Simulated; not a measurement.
Lr XCVII, configuration [He] 2s2 2p3 (the NIST ground configuration). All-electron calculation, scalar-relativistic Kohn-Sham, LB94 model potential, spin-polarised, spherical densities, finite nucleus; open shells are filled with parallel spins first (spin-orbit coupling, left out, can overturn this in heavy ions); Fermi nuclear charge, rms radius 5.95 fm (estimated from 0.836 A^(1/3) + 0.57 fm). Program: a radial shooting solver on a logarithmic mesh with Libxc functionals.

Radial electron density D(r) = 4 pi r^2 rho(r):

r (bohr),D(r) (e/bohr),spin D(r)
0.001021,40.66,0.0115
0.001227,49.77,0.0210
0.001475,60.33,0.0380
0.001773,72.33,0.0680
0.002131,85.57,0.121
0.002562,99.64,0.213
0.003079,113.9,0.373
0.003731,127.7,0.664
0.004485,138.8,1.14
0.00539,146.0,1.93
0.006479,148.0,3.23
0.007788,143.7,5.29
0.009362,133.5,8.46
0.01125,118.9,13.2
0.01353,103.4,19.7
0.01626,91.47,28.3
0.01954,87.16,38.5
0.02349,91.57,49.2
0.02824,101.3,58.0
0.03394,108.8,62.2
0.0408,106.1,59.6
0.04904,89.53,49.7
0.05895,63.02,35.2
0.07085,35.72,20.3
0.08517,15.68,9.26
0.1024,5.082,3.15
0.1231,1.151,0.758
0.1479,0.1703,0.120

D(r) has 2 maxima, at r = 0.00628, 0.0359 bohr, and minima at 0.0194 bohr, inside which lie 2.10 electrons.

Run time: the calculation behind this needed 0.13 s on one thread (processor not recorded).
